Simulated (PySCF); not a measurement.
**[Tl(OCH3)2]− at several levels of theory**

Computed with PySCF 2.14.0 (density fitting, no spin-orbit coupling) at the geometry relaxed with PBE:

```xyz
11
[Tl(OCH3)2]− (singlet)
Tl    0.0000    0.0001   -0.4790
O     1.8028    0.1481    0.9328
C     1.9159    0.0873    2.2913
H     2.9035   -0.3592    2.6382
H     1.8793    1.0943    2.8185
H     1.1327   -0.5261    2.8289
O    -1.8028   -0.1485    0.9327
C    -1.9159   -0.0884    2.2912
H    -2.9035    0.3580    2.6384
H    -1.8793   -1.0956    2.8180
H    -1.1327    0.5248    2.8292
```

| level | basis | state | HOMO (eV) | gap (eV) | charge on Tl1 (e) | dipole about the centre of mass (D) | largest force component (eV/Å) |
| --- | --- | --- | --- | --- | --- | --- | --- |
| PBE | Tl def2-SVP with ECP60, O def2-SVP, C def2-SVP, H def2-SVP | singlet | 0.11 | 2.86 | 0.07 | 3.58 | 0.01 |
| HF | the same | singlet | -3.90 | 9.57 | 0.44 | 3.61 | 0.93 |
| PBE | Tl def2-TZVP with ECP60, O def2-TZVP, C def2-TZVP, H def2-TZVP | singlet | -0.24 | 2.88 | 0.20 | 4.12 | 0.93 |
| PBE | Tl x2c-SVPall, O x2c-SVPall, C x2c-SVPall, H x2c-SVPall | singlet | 0.13 | 2.92 | 0.10 | 3.63 | 0.33 |

Charges are Mulliken's, which hang on the basis. The relaxation used the grid (50, 194), these runs (75, 302) or, all-electron (x2c bases, spin-free X2C Hamiltonian), (99, 590).

Task: A further run in the first row's basis gives HOMO (eV) -2.56, gap (eV) 6.87, charge on Tl1 (e) 0.18, dipole about the centre of mass (D) 3.73, largest force component (eV/Å) 0.36. Which level was it?
A. CAM-B3LYP
B. TPSSh
C. revPBE

Result: A. The others give HOMO 0.17 eV (revPBE); -0.52 eV (TPSSh).

In the first row's basis the gap widens with exact exchange: 2.9 eV for PBE, revPBE (none); 3.8 eV for TPSSh (a fixed share); 6.9 to 9.6 eV for CAM-B3LYP, Hartree–Fock (rising or full at long range).

A frequency check found unstable modes (1, the lowest at -33 cm⁻¹), so the relaxed geometry is a saddle point, or these are noise.

The highest filled level of some runs lies above zero, as often for anions with such functionals and bases.

Run times: 7 timed runs behind this (inputs of 11 atoms) took 2.4 to 50 s of wall time each (median 11 s), on 2 threads of AMD EPYC 9B14 (Zen 4). The hosts were shared with other jobs, which can slow a run.
